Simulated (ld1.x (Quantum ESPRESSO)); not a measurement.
# francium (Fr): excitation energies, all-electron against ultrasoft

* Element: Fr (Z = 87)
* Generator: ld1.x (Quantum ESPRESSO) 7.5
* Type: ultrasoft
* Functional: PBE
* Relativity: scalar-relativistic
* Frozen core: [Xe] 4f14 5d10
* Valence charge: 9
* Reference configuration: 6s2 6p6 7s1 7p0
* Partial waves: 6s (bound): rcut 3.30, rcutus 3.55 bohr; 7s (bound): rcut 3.30, rcutus 3.55 bohr; 6p (bound): rcut 2.95, rcutus 3.55 bohr; 7p (bound, empty): rcut 2.95, rcutus 3.55 bohr; 6d channel at 0.45 Ry: rcut 2.40, rcutus 3.10 bohr; 6d channel at 1.3 Ry: rcut 2.40, rcutus 3.10 bohr
* Local potential: all-electron potential smoothed inside 2.45 bohr (lloc = -1)
* Core correction: a·sin(br)/r model core inside 2.75 bohr
* Augmentation charge: built from norm-conserving waves at rcut, not smoothed further

Energies are relative to the spin-unpolarised reference configuration 6s2 6p6 7s1 7p0; without spin polarisation the order of configurations can differ from experiment. Not all tests gave a result: test run stopped at test 4 of 5 (negative rho). The frozen-core shift is the all-electron ΔE with the core orbitals held at their reference shape minus the fully relaxed ΔE.

Its overlap operator is not positive definite in a basis up to 400 Ry (lowest eigenvalue s -0.13, p -0.10), so the file is unfit for use: the generalised eigenproblem breaks down once the basis is large enough, and its test numbers describe a broken file.

| valence configuration | charge | ΔE all-electron (eV) | error AE − PS (meV) | frozen-core shift (meV) |
| --- | --- | --- | --- | --- |
| 6s2 6p6 7s0 7p0 | +1 | 4.036 | +665 | +0.2 |
| 6s2 6p6 7s0.5 7p0 | +0.5 | 1.534 | +231 | 0.0 |
| 6s2 6p6 7s0 7p1 | 0 | 1.607 | +495 | -0.2 |

A variational frozen-core shift is positive and of second order in the change. This column holds negative values, so the frozen-core run of ld1.x carries numerical noise or an error of first order here, and the column gives no more than the rough size of the effect.

The ghost test of this file was not conclusive.  The potential misses its own reference levels by up to 0.8 eV.

Cost: the run behind this took 4.1 s (wall time) on one thread (processor not recorded).
